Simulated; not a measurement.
Ionisation ladder of mendelevium, from Md LXXXIX to Md CI. Each ion is in the ground configuration listed by NIST, and IE = E(next ion) - E(this ion), with E = 0 for the bare nucleus. Calculated with a radial shooting solver on a logarithmic mesh with Libxc functionals: scalar-relativistic Kohn-Sham, PBE, spin-polarised, spherical densities, finite nucleus; open shells are filled with parallel spins first (spin-orbit coupling, left out, can overturn this in heavy ions); Fermi nuclear charge, rms radius 5.89 fm (estimated from 0.836 A^(1/3) + 0.57 fm).

| species | configuration | IE, Delta-SCF (eV) | -e(HOMO) (eV) | HOMO |
|---|---|---|---|---|
| Md LXXXIX | [Ne] 3s2 3p1 | ? | 13418.4 | 3p up |
| Md XC | [Ne] 3s2 | 15295.9 | 15215.3 | 3s |
| Md XCI | [Ne] 3s1 | 15501.3 | 15419.3 | 3s up |
| Md XCII | [Ne] | 32549 | 32326 | 2p |
| Md XCIII | [He] 2s2 2p5 | ? | 32812 | 2p down |
| Md XCIV | [He] 2s2 2p4 | 33509 | 33293 | 2p down |
| Md XCV | [He] 2s2 2p3 | 34148 | 33916 | 2p up |
| Md XCVI | [He] 2s2 2p2 | 34644 | 34413 | 2p up |
| Md XCVII | [He] 2s2 2p1 | 35130 | 34904 | 2p up |
| Md XCVIII | [He] 2s2 | ? | 40954 | 2s |
| Md XCIX | [He] 2s1 | ? | 41475 | 2s up |
| Md C | [He] | 162905 | 162089 | 1s |
| Md CI | 1s1 | 165152 | 164328 | 1s up |

Estimate the withheld Delta-SCF values.

Answer. Md LXXXIX: 13499.0 eV (NIST 14800); Md XCIII: 33034 eV (NIST 31500); Md XCVIII: 41151 eV (NIST 41000); Md XCIX: 41678 eV (NIST 41548).

Time and hardware: 13 timed runs behind this took 0.03 to 0.11 s of wall time each (median 0.07 s), on one thread (processor not recorded).
